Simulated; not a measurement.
Question: Spin polarisation of the 3d2 shell in the titanium ion Ti2+. Start: [Ar] 3d(up 1, down 1); electrons of 3d are moved from spin down to spin up, other shells keep equal spins. Method: non-relativistic Kohn-Sham, PBEsol, spin-polarised, spherical densities, point nucleus; computed with a radial shooting solver on a logarithmic mesh with Libxc functionals. Estimate the energy gained and the exchange splitting at a moment of 2 Bohr magnetons.

Answer: At moment 2 the spin-polarisation energy is -0.910 eV and the 3d exchange splitting 1.839 eV, that is 0.920 eV per Bohr magneton; E = -I m^2/4 would give I = 0.910 eV.

Two timed runs behind this took 0.11 s of wall time each, on one thread (processor not recorded).
